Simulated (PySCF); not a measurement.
## One change at a time: excitation energies

Computed, not measured: PySCF 2.14.0, density-fitted response routines, TDDFT CAM-B3LYP/def2-SVPD, vertical, gas phase, core orbitals frozen in the response. Geometries: GFN2-xTB; one conformer of each isolated species. Triplets are in the Tamm–Dancoff approximation. 'Strongest' means the level of largest summed f among the lowest 8 singlets; it needn't be the same kind of state in each.

Parent: `FC[SiH2]N[SiH2]F`, with lowest singlet excitation energy 6.55 eV, energy of the strongest computed level 8.28 eV, mean static polarisability 69.7 au, oscillator strength of the strongest level 0.07, lowest triplet energy 6.20 eV, S1–T1 gap 0.35 eV. Its spectrum: 6.55 eV (f 0.008); 6.90 eV (f 0.001); 7.27 eV (f 0.014); 7.70 eV (f 0.007); 7.90 eV (f 0.004).

Shifts from the parent:

| change | SMILES | Δ S1 (eV) | Δ strongest (eV) | Δ α (au) | Δ f (strongest) | Δ T1 (eV) | Δ S1−T1 (eV) |
| --- | --- | --- | --- | --- | --- | --- | --- |
| H on Si replaced by N=CH2 | C=N[Si@H](F)N[SiH2]CF | -2.60 | -0.63 | +18.9 | +0.03 | -2.84 | +0.24 |
| H on Si replaced by CH3 | C[Si@H](F)N[SiH2]CF | +0.09 | -0.08 | +12.8 | +0.01 | +0.09 | 0.00 |
| H on Si replaced by ethynyl | C#C[Si@@H](F)N[SiH2]CF | -0.54 | -0.65 | +19.6 | -0.04 | -1.18 | +0.64 |
| H on Si replaced by NH2 | N[Si@@H](F)N[SiH2]CF | +0.43 | -0.28 | +8.2 | +0.01 | +0.38 | +0.04 |

(1) Predict the same shifts for this change: H on Si replaced by vinyl (`C=C[Si@H](F)N[SiH2]CF`).

Answers

(1) Δ lowest singlet excitation energy -0.18 eV, Δ energy of the strongest computed level -1.01 eV, Δ mean static polarisability +24.5 au, Δ oscillator strength of the strongest level +0.19, Δ lowest triplet energy -1.89 eV, Δ S1–T1 gap +1.70 eV. Spectrum: 6.36 eV (f 0.016); 6.89 eV (f 0.017); 7.18 eV (f 0.186); 7.28 eV (f 0.255); 7.42 eV (f 0.048). S1 falls most with H on Si replaced by N=CH2 (-2.60 eV), and it rises most with H on Si replaced by NH2 (+0.43 eV). S1 is simply the lowest singlet of each species and needn't be the same kind of state throughout. Over these 5 changes the shifts of S1 and of the HOMO–LUMO gap correlate with r = 0.95.

Without π bonds the low states are Rydberg-like; a valence basis with one diffuse set may place them up to an eV too high.

Run times: 6 timed runs behind this (TDDFT CAM-B3LYP/def2-SVPD; inputs of 13 to 17 atoms) needed 60 s to 2.2 min of wall time each (median 1.9 min), on one thread of Arm Neoverse N1. The hosts were shared with other jobs, which can slow a run.
